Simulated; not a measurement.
Input:

Input:
```yaml
crystal:
  periodic: [false, false, false]
  atoms:
    - {symbol: Al, position_ang: [-0.00000000, -0.00000000, -0.11472573]}
    - {symbol: H, position_ang: [0.00000000, 0.00000000, 1.49143454]}
basis:
  gaussian:
    orbitals: cc-pVTZ-DK
magnetization: {spin_polarized: true, initial_magnetization: 2}
correlation: {method: ccsd_t, electrons: outside_noble_gas}
```

Task: Predict the final energy.

Result: -242.91151 Eh (X2C-CCSD(T)/cc-pVTZ-DK) for triplet AlH on an unrestricted reference. This is an excited state; the ground state of AlH is a singlet. The basis has 48 functions.
